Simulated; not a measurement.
Rg, configuration [Rn] 5f14 6d9 7s1 7p1 (a chosen configuration; the ground configuration is not known).

Method: Dirac Kohn-Sham, BLYP, spin-unpolarised, spherical densities, finite nucleus; open shells fill j = l - 1/2 first; Fermi nuclear charge, rms radius 6.05 fm (estimated from 0.836 A^(1/3) + 0.57 fm); computed with a radial shooting solver on a logarithmic mesh with Libxc functionals.

Energy parts (eV):
| part | energy |
|---|---|
| total | -1257139.44 |
| kinetic | 1775898.82 |
| electron-nucleus | -3464204.87 |
| Hartree | 449996.23 |
| exchange-correlation | -18829.63 |

Orbitals (lengths in bohr, moments of r in powers of bohr; <r^-3> diverges for s and p1/2; r(90%) holds 90 % of the orbital's charge):
1s1/2: occ. 2; eigenvalue (eV) -186727.6; r(90%) 0.0190; <1/r> 181.6; <r^4> 6.626e-08
2s1/2: occ. 2; eigenvalue (eV) -37760.70; r(90%) 0.0662; <1/r> 48.51; <r^4> 7.992e-06
2p1/2: occ. 2; eigenvalue (eV) -36801.61; r(90%) 0.0559; <1/r> 49.16; <r^4> 4.172e-06
2p3/2: occ. 4; eigenvalue (eV) -26500.60; r(90%) 0.0735; <1/r> 28.44; <r^4> 0.00001222; <r^-3> 71570
3s1/2: occ. 2; eigenvalue (eV) -10082.83; r(90%) 0.162; <1/r> 17.03; <r^4> 0.0002878
3p1/2: occ. 2; eigenvalue (eV) -9607.642; r(90%) 0.154; <1/r> 17.09; <r^4> 0.0002319
3p3/2: occ. 4; eigenvalue (eV) -7123.487; r(90%) 0.186; <1/r> 11.58; <r^4> 0.0005027; <r^-3> 19370
3d3/2: occ. 4; eigenvalue (eV) -6370.658; r(90%) 0.165; <1/r> 11.48; <r^4> 0.0003029; <r^-3> 3507
3d5/2: occ. 6; eigenvalue (eV) -5941.094; r(90%) 0.173; <1/r> 10.64; <r^4> 0.0003688; <r^-3> 2352
4s1/2: occ. 2; eigenvalue (eV) -2857.977; r(90%) 0.334; <1/r> 7.246; <r^4> 0.005421
4p1/2: occ. 2; eigenvalue (eV) -2624.886; r(90%) 0.332; <1/r> 7.177; <r^4> 0.005220
4p3/2: occ. 4; eigenvalue (eV) -1920.251; r(90%) 0.391; <1/r> 5.302; <r^4> 0.01016; <r^-3> 5651
4d3/2: occ. 4; eigenvalue (eV) -1555.414; r(90%) 0.388; <1/r> 5.135; <r^4> 0.009655; <r^-3> 999.5
4d5/2: occ. 6; eigenvalue (eV) -1440.458; r(90%) 0.404; <1/r> 4.836; <r^4> 0.01134; <r^-3> 646.1
4f5/2: occ. 6; eigenvalue (eV) -961.2950; r(90%) 0.387; <1/r> 4.622; <r^4> 0.009367; <r^-3> 175.2
4f7/2: occ. 8; eigenvalue (eV) -927.6194; r(90%) 0.394; <1/r> 4.510; <r^4> 0.01009; <r^-3> 158.9
5s1/2: occ. 2; eigenvalue (eV) -729.6302; r(90%) 0.651; <1/r> 3.342; <r^4> 0.07941
5p1/2: occ. 2; eigenvalue (eV) -625.8454; r(90%) 0.666; <1/r> 3.242; <r^4> 0.08688
5p3/2: occ. 4; eigenvalue (eV) -425.8128; r(90%) 0.786; <1/r> 2.514; <r^4> 0.1687; <r^-3> 1596
5d3/2: occ. 4; eigenvalue (eV) -274.1414; r(90%) 0.849; <1/r> 2.309; <r^4> 0.2265; <r^-3> 253.8
5d5/2: occ. 6; eigenvalue (eV) -245.6710; r(90%) 0.886; <1/r> 2.186; <r^4> 0.2691; <r^-3> 160.4
6s1/2: occ. 2; eigenvalue (eV) -127.3825; r(90%) 1.34; <1/r> 1.471; <r^4> 1.446
6p1/2: occ. 2; eigenvalue (eV) -90.6991; r(90%) 1.45; <1/r> 1.357; <r^4> 1.967
5f5/2: occ. 6; eigenvalue (eV) -68.0326; r(90%) 1.09; <1/r> 1.801; <r^4> 0.6302; <r^-3> 31.45
5f7/2: occ. 8; eigenvalue (eV) -62.2053; r(90%) 1.12; <1/r> 1.754; <r^4> 0.6997; <r^-3> 27.95
6p3/2: occ. 4; eigenvalue (eV) -50.5628; r(90%) 1.81; <1/r> 1.041; <r^4> 4.704; <r^-3> 296.3
6d3/2: occ. 4; eigenvalue (eV) -10.1286; r(90%) 2.62; <1/r> 0.7581; <r^4> 21.61; <r^-3> 27.19
7s1/2: occ. 1; eigenvalue (eV) -9.6716; r(90%) 3.70; <1/r> 0.5106; <r^4> 82.30
6d5/2: occ. 5; eigenvalue (eV) -7.2557; r(90%) 2.90; <1/r> 0.6927; <r^4> 33.15; <r^-3> 15.42
7p1/2: occ. 1; eigenvalue (eV) -3.2694; r(90%) 5.18; <1/r> 0.3817; <r^4> 319.9
7p3/2: occ. 0; eigenvalue (eV) -1.1292; r(90%) 8.03; <1/r> 0.2507; <r^4> 1878; <r^-3> 11.56

The highest occupied level is 7p1/2 at -3.269 eV. The electron density at the nucleus is 3.2e+07 e/bohr^3. The density falls to 0.001 e/bohr^3 at r = 4.58 bohr.

Timing: the calculation behind this took 0.17 s of wall time on one thread (processor not recorded).
